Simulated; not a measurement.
Reactions of BClH$_{4}$SSi, SMILES `S[SiH2]BCl`.

Calculated with an electronic-structure code (gas phase, PBE0-D4/def2-TZVP geometries, no zero-point term in ΔE). CCSD(T)/CBS adds triple-zeta CCSD(T) − MP2 to the extrapolated MP2 energy (def2 sets, frozen cores). This one scheme is used for every species. Functionals use def2-TZVPP. For Se outer-core shells are correlated without core-valence functions, which leaves a few kJ/mol of doubt a bond. Scalar relativity is left out up to krypton. One conformer a species, not always the lowest. Close contacts that the SMILES don't draw, and that count in the energies: S···B 2.08 Å in `B[SiH](F)S`; Cl···B 2.14 Å in `S[SiH2]BCCl`.

```csv
reaction,CCSD(T)/CBS(def2) (kJ/mol)
`S[SiH2]BCl` + `N=COCF` → `FCO[SiH2]BCl` + `N=CS`,?
`S[SiH2]BCl` + `B[SiH](F)S` → `B[SiH](F)BCl` + `S[SiH2]S`,13
`S[SiH2]BCl` + `NC(O)S[SiH3]` → `[SiH3][SiH2]BCl` + `NC(O)SS`,?
`S[SiH2]BCl` + H₂Se → `S[SiH2][SeH]` + `BCl`,-82
`S[SiH2]BCl` + `CCl` → `S[SiH2]BCCl` + HCl,74
`S[SiH2]BCl` + `OCC(F)(F)F` → `FC(F)(F)COBCl` + `[SiH3]S`,-151
`S[SiH2]BCl` + `CC(O)O[SiH3]` → `C[SiH2]BCl` + `OC(S)O[SiH3]`,80
`S[SiH2]BCl` + `O[SiH2]CCl` → `ClBCCl` + `O[SiH2][SiH2]S`,?
`S[SiH2]BCl` + `FC1(CCl)O[SiH2]1` → `S[SiH2]BCCl` + `FC1(Cl)O[SiH2]1`,108
`S[SiH2]BCl` + `BC[SiH2]O` → `BBCl` + `O[SiH2]C[SiH2]S`,4
```

Question: Fill in the missing values. (Estimate.)

Answer: Computed: `S[SiH2]BCl` + `N=COCF` → `FCO[SiH2]BCl` + `N=CS`: -37.0 kJ/mol; `S[SiH2]BCl` + `NC(O)S[SiH3]` → `[SiH3][SiH2]BCl` + `NC(O)SS`: +127.9 kJ/mol; `S[SiH2]BCl` + `O[SiH2]CCl` → `ClBCCl` + `O[SiH2][SiH2]S`: -16.1 kJ/mol.

Largest T1 diagnostic: 0.014, for `FC1(Cl)O[SiH2]1`.

Wall-clock times of runs on species here (2 to 13 atoms): PBE0-D4/def2-TZVPP single point (30 runs), 0.2 to 14 s each on 2 to 4 threads, plus one NVIDIA H100 GPU for one of the runs; PBE0-D4/def2-TZVP vibrational analysis (22 runs), 1.5 s to 6.7 min each on 2 to 4 threads. They ran on various AMD EPYC, Arm Neoverse and Intel Xeon processors (where recorded). Some hosts and some GPUs were shared, so the times are rough. The program was a development build.
